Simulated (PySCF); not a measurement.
## Correlation energy of Cm³⁺ (curium, charge +3)

[Rn] 5f7, high-spin 8S determinant. Calculation: PySCF 2.14, in cc-pVDZ-X2C (9s8p6d4f1g, 100 functions); scalar relativity by spin-free X2C-1e. Frozen: [Xe] 4f14 5d10; 15 electrons correlated.

```tsv
level	correlation energy (mhartree)
CCSD	-395.64
(T)	-8.45
CCSD(T)	-404.09
```

Diagnostics: T1 = 0.0056, D1 = 0.0106, largest double amplitude 0.023.

Cost of the coupled-cluster step: about 23 core-seconds, for 15 correlated electrons.
